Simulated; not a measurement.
Species: Au V. Configuration: [Xe] 4f14 5d7.

Method: scalar-relativistic Kohn-Sham, PBE, spin-polarised, spherical densities, point nucleus; open shells are filled with parallel spins first (spin-orbit coupling, left out, can overturn this in heavy ions); computed with a radial shooting solver on a logarithmic mesh with Libxc functionals.

Energy parts (eV):
part                       energy
total                  -517228.94
kinetic                 578895.53
electron-nucleus      -1283274.80
Hartree                 196962.33
exchange-correlation     -9812.01

Orbitals (lengths in bohr, moments of r in powers of bohr; <r^-3> diverges for s and p1/2; r(max) is where P^2 peaks):
| orbital | occ. | eigenvalue (eV) | <1/r> | <r^-3> | r(max) |
|---|---|---|---|---|---|
| 1s down | 1 | -80841.72 | 95.83 | - | 0.01041 |
| 1s up | 1 | -80841.71 | 95.83 | - | 0.01041 |
| 2s up | 1 | -14307.25 | 22.46 | - | 0.06016 |
| 2s down | 1 | -14306.99 | 22.46 | - | 0.06016 |
| 2p up | 3 | -12373.74 | 19.97 | 25490 | 0.04981 |
| 2p down | 3 | -12373.53 | 19.97 | 25490 | 0.04981 |
| 3s up | 1 | -3417.335 | 8.326 | - | 0.1696 |
| 3s down | 1 | -3417.237 | 8.326 | - | 0.1696 |
| 3p up | 3 | -2856.646 | 7.592 | 5831 | 0.1690 |
| 3p down | 3 | -2856.536 | 7.593 | 5831 | 0.1690 |
| 3d up | 5 | -2258.434 | 7.145 | 724.1 | 0.1376 |
| 3d down | 5 | -2258.245 | 7.145 | 724.0 | 0.1376 |
| 4s up | 1 | -783.2284 | 3.568 | - | 0.3826 |
| 4s down | 1 | -782.9777 | 3.568 | - | 0.3826 |
| 4p up | 3 | -599.3983 | 3.221 | 1404 | 0.4028 |
| 4p down | 3 | -599.1661 | 3.221 | 1403 | 0.4028 |
| 4d up | 5 | -378.8971 | 2.887 | 152.4 | 0.4103 |
| 4d down | 5 | -378.6271 | 2.887 | 152.4 | 0.4103 |
| 5s up | 1 | -161.3026 | 1.466 | - | 0.8476 |
| 5s down | 1 | -159.5526 | 1.473 | - | 0.8451 |
| 4f up | 7 | -134.1166 | 2.463 | 29.39 | 0.3755 |
| 4f down | 7 | -133.7284 | 2.466 | 29.47 | 0.3755 |
| 5p up | 3 | -112.1658 | 1.254 | 242.7 | 0.9501 |
| 5p down | 3 | -110.0156 | 1.261 | 246.3 | 0.9464 |
| 5d up | 5 | -56.0393 | 0.9380 | 16.99 | 1.170 |
| 5d down | 2 | -53.6442 | 0.9363 | 17.01 | 1.166 |

The highest occupied level is 5d down at -53.644 eV. Summed over all electrons, <r^2> = 33.69 bohr^2, which gives a Langevin (diamagnetic) susceptibility term of -26.7 x 10^-6 cm^3/mol. For comparison, the ionisation energy in NIST's Atomic Spectra Database is 60 eV (theoretical). In exact Kohn-Sham theory the highest level is minus the ionisation energy, but local and semilocal functionals leave it too shallow, through self-interaction and a potential that decays too fast; potentials with the right tail come closer.

Timing: the run behind this took 0.29 s of wall time on one thread (processor not recorded).
